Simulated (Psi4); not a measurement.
C$_{2}$H$_{6}$B, doublet, at a GFN2-xTB geometry. Base run: Psi4 1.11 with PBE/aug-cc-pVDZ.

Here is a job for Psi4.
```
memory 2 GB

molecule {
0 2
  C     1.37748544   -0.08453153    0.14048362
  B     0.02649544    0.29523667   -0.54583626
  C    -1.38643265   -0.01516650    0.04383900
  H     1.60841259   -1.11719610   -0.13034565
  H     2.24036755    0.51069630   -0.15720758
  H     1.31883806   -0.05461498    1.23178911
  H    -1.40860248   -0.94562308    0.61746017
  H    -2.19971890   -0.05775153   -0.68020086
  H    -1.63809079    0.78649418    0.74175039
}

set basis aug-cc-pvdz
set reference uks

energy('pbe')
print_variables()
```

Each row names what was changed in the base input (with any setting that the change needs).

```csv
change,ΔE vs base (mEh),basis functions,orbitals kept,dipole (D),SCF cycles
base,0.000,123,123,1.12,8
s_orthogonalization = partialcholesky,0.000,123,123,1.12,8
s_orthogonalization = symmetric,0.000,123,123,1.12,8
s_tolerance = 1e-2 (with s_orthogonalization canonical),4.985,123,106,1.15,8
s_tolerance = 1e-4 (with s_orthogonalization canonical),0.000,123,123,1.12,8
puream = off,-1.664,129,129,1.12,8
s_tolerance = 1e-3 (with s_orthogonalization canonical),2.306,123,115,1.14,8
s_tolerance = 1e-5 (with s_orthogonalization canonical),0.000,123,123,1.12,8
s_tolerance = 1e-6 (with s_orthogonalization canonical),0.000,123,123,1.12,8
```

Open shells are given as the SCF converged; they aren't shown to be the lowest states, and a large step between rows can be another state.
